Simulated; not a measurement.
Trial structure: C2H8OSi (intended: SMILES CO[SiH2]C), torsions set: C1-O2-Si3-C4 = -60 deg, H5-C1-O2-Si3 = -60 deg, O2-Si3-C4-H10 = -60 deg.

```xyz
12

C      1.4384     0.7438     0.6668
O      0.7567    -0.3499     1.2282
Si    -0.2212    -1.0865     0.0030
C     -1.4552     0.1527    -0.6528
H      2.0949     0.4254    -0.1741
H      2.0942     1.1844     1.4455
H      0.7341     1.5419     0.3406
H      0.6100    -1.5897    -1.1027
H     -0.9530    -2.2179     0.5911
H     -2.1051     0.4995     0.1765
H     -0.9140     1.0189    -1.0856
H     -2.0799    -0.3225    -1.4365
```
Charge 0, spin multiplicity 1.

Method: B3LYP (VWN5)/def2-TZVP, restricted as run.

After 9 energy evaluations the energy has fallen by 24.45 kJ/mol and the intended bonds are there. The end point (C1): minimum. The set torsions now read -69, -51, -58°.

Final geometry:
```xyz
12

C      1.6125     0.7827     0.7523
O      0.6912    -0.2486     1.0596
Si    -0.2718    -1.0204    -0.0357
C     -1.6181     0.0810    -0.7287
H      2.2769     0.4970    -0.0711
H      2.2205     0.9711     1.6380
H      1.0989     1.7114     0.4814
H      0.5630    -1.5259    -1.1610
H     -0.8623    -2.1603     0.6998
H     -2.2563     0.4738     0.0660
H     -1.2055     0.9268    -1.2839
H     -2.2492    -0.4887    -1.4168
```

Another start of this set ends 2.87 kJ/mol lower at this level (same bonds; that end against this one: another conformation, C–O–Si–C torsions 180° against 69°; Cs). Bonds are judged by distance (1.2 times the sum of covalent radii, 1.32 for bridging hydrogen, 1.5 where pieces are held stiffly; atoms across a flat four-ring of two O, N, S or halogen bridges, and doubly bridged s-block atoms, are not joined).
